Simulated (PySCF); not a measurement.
A geometry optimisation on [CH11B12F3]2-.

Method: PBE0-D3(BJ)/def2-SVP geometry optimisation, gas phase (PySCF 2.14.0). Start geometry: GFN2-xTB. A driver script takes a list of jobs; this job's settings line and coordinates (Å) are shown.

Command:
```bash
OMP_NUM_THREADS=1 python probes_run.py task.json out
```

Input:
```
{"job": {"xc": "PBE0", "basis": "def2-SVP", "d3": "d3bj", "grid": 1, "maxiter": 40, "shake": 0.03, "kind": "geom"}, "charge": -2, "multiplicity": 1}
B     -0.984120    -0.657630     0.171730
B      0.244420    -0.746240     1.335200
B     -1.071260     1.024760    -0.592360
B      1.943810     1.033350    -0.291360
B      0.348210     1.870150     0.130280
B      1.125920     0.821140     1.326930
B      1.425290    -0.380600    -1.276720
B     -0.582280     0.823970     1.149660
B      1.777010    -0.576250     0.502660
B     -0.375620    -0.383170    -1.428320
B      0.393120    -1.474590    -0.252450
B      0.534760     1.163530    -1.432770
C     -2.532590    -1.333150     0.343160
F     -2.714430    -2.469200    -0.401480
F     -3.619830    -0.671530     0.149620
F     -2.689870    -1.836800     1.657680
H      0.162620    -1.378340     2.327580
H     -2.042050     1.617030    -0.905510
H      2.888770     1.588120    -0.434110
H      0.266670     3.113190     0.333310
H      1.632760     1.235250     2.301550
H      2.149100    -0.853890    -2.178300
H     -1.339650     1.254010     1.968740
H      2.772530    -1.158110     0.785920
H     -0.867890    -0.838680    -2.435540
H      0.396150    -2.621530    -0.433130
H      0.605850     1.789600    -2.401550
```

Output:
```
step   0  E = -641.60419000  max force = 0.085844
step   1  E = -641.63338064  max force = 0.032175
step   2  E = -641.63981858  max force = 0.016236
step   3  E = -641.64207365  max force = 0.007435
step   4  E = -641.64277127  max force = 0.004820
step   5  E = -641.64313144  max force = 0.002406
step   6  E = -641.64327884  max force = 0.001995
step   7  E = -641.64334233  max force = 0.001235
step   8  E = -641.64336900  max force = 0.000850
step   9  E = -641.64339086  max force = 0.000879
step  10  E = -641.64341391  max force = 0.001209
step  11  E = -641.64343800  max force = 0.001300
step  12  E = -641.64346996  max force = 0.001140
step  13  E = -641.64350815  max force = 0.000815
step  14  E = -641.64354029  max force = 0.000822
step  15  E = -641.64356086  max force = 0.000997
step  16  E = -641.64356079  max force = 0.001273
step  17  E = -641.64355701  max force = 0.000929
step  18  E = -641.64356705  max force = 0.000348
optimisation converged
```

Energies in Eh; «max force» is the largest Cartesian gradient component in Eh/bohr.

Question: How much energy does the optimisation release, in kJ/mol?

Answer: E(step 0) − E(last step) = 0.039377 Eh, which is 103.4 kJ/mol.

Summary of the converged run: final energy -641.64357 Eh after 18 steps.

The ion is multiply charged and computed in the gas phase, without counter-ions or solvent; whether it holds all its electrons wasn't checked.

Question: How long does this job take on an Arm Neoverse N1 with one thread, no GPU, shared host with 64 logical CPUs at a one-minute load of 9.3? And the peak memory of the process?

Answer: About 32 min, with 1.8 GiB resident at the peak, the Python interpreter and its libraries included.
Labels such as C1 count atoms from 1, the log's own numbers from 0.
